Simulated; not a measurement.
Results of a calculation; reference values are marked as such.
The bohrium ion Bh14+, 93 electrons, occupied as [Xe] 4f14 5d10 5f9 6p6 (not the ground configuration).

Level of theory: scalar-relativistic Kohn-Sham, PBEsol, spin-polarised, spherical densities, point nucleus; open shells are filled with parallel spins first (spin-orbit coupling, left out, can overturn this in heavy ions) (a radial shooting solver on a logarithmic mesh with Libxc functionals).

Energy parts (eV):
total: -1129077.59
kinetic: 1457569.78
electron-nucleus: -2951535.04
Hartree: 381365.47
exchange-correlation: -16477.80

Orbitals (lengths in bohr, moments of r in powers of bohr; <r^-3> diverges for s and p1/2; r(max) is where P^2 peaks; r(90%) holds 90 % of the orbital's charge):
orbital  occ.  eigenvalue (eV)  <r^-3>  r(90%)       <r^4>    r(max)
1s up       1        -171023.4       -  0.0201   8.170e-08  0.005886
1s down     1        -171023.5       -  0.0201   8.170e-08  0.005886
2s up       1        -34278.35       -  0.0704  0.00001028   0.03730
2s down     1        -34278.28       -  0.0704  0.00001028   0.03730
2p up       3        -26485.84   93430  0.0725  0.00001161   0.03390
2p down     3        -26485.76   93430  0.0725  0.00001161   0.03390
3s up       1        -9268.108       -   0.171   0.0003645    0.1073
3s down     1        -9266.812       -   0.171   0.0003644    0.1073
3p up       3        -7177.711   24110   0.187   0.0005122    0.1147
3p down     3        -7176.285   24110   0.187   0.0005121    0.1147
3d up       5        -5811.816    2256   0.177   0.0004076   0.09469
3d down     5        -5810.652    2256   0.177   0.0004075   0.09468
4s up       1        -2774.272       -   0.355    0.006882    0.2378
4s down     1        -2773.393       -   0.355    0.006882    0.2378
4p up       3        -2097.292    6863   0.397     0.01075    0.2631
4p down     3        -2096.538    6862   0.397     0.01073    0.2632
4d up       5        -1576.842   601.8   0.419     0.01306    0.2656
4d down     5        -1575.987   601.8   0.418     0.01304    0.2656
4f up       7        -1075.888   140.9   0.414     0.01227    0.2247
4f down     7        -1074.603   140.9   0.413     0.01223    0.2248
5s up       1        -888.2873       -   0.692      0.1017    0.4767
5s down     1        -884.7135       -   0.691      0.1012    0.4762
5p up       3        -664.1119    1929   0.796      0.1766    0.5408
5p down     3        -659.7684    1938   0.795      0.1760    0.5400
5d up       5        -475.4271   150.9   0.906      0.2923    0.5942
5d down     5        -470.7864   151.3   0.906      0.2928    0.5933
5f up       7        -297.2783   26.87    1.09      0.5960    0.6587
5f down     2        -292.7507   26.79    1.10      0.6084    0.6581
6p up       3        -271.7805   522.5    1.55       2.560     1.079
6p down     3        -269.4221   511.7    1.56       2.617     1.083

The highest occupied level is 6p down at -269.42 eV. The density falls to 0.001 e/bohr^3 at r = 2.30 bohr. Spin moment in Bohr magnetons: 5.

The run behind this took 0.33 s on one thread of AMD EPYC 7R43. The host was shared, so the time is rough.
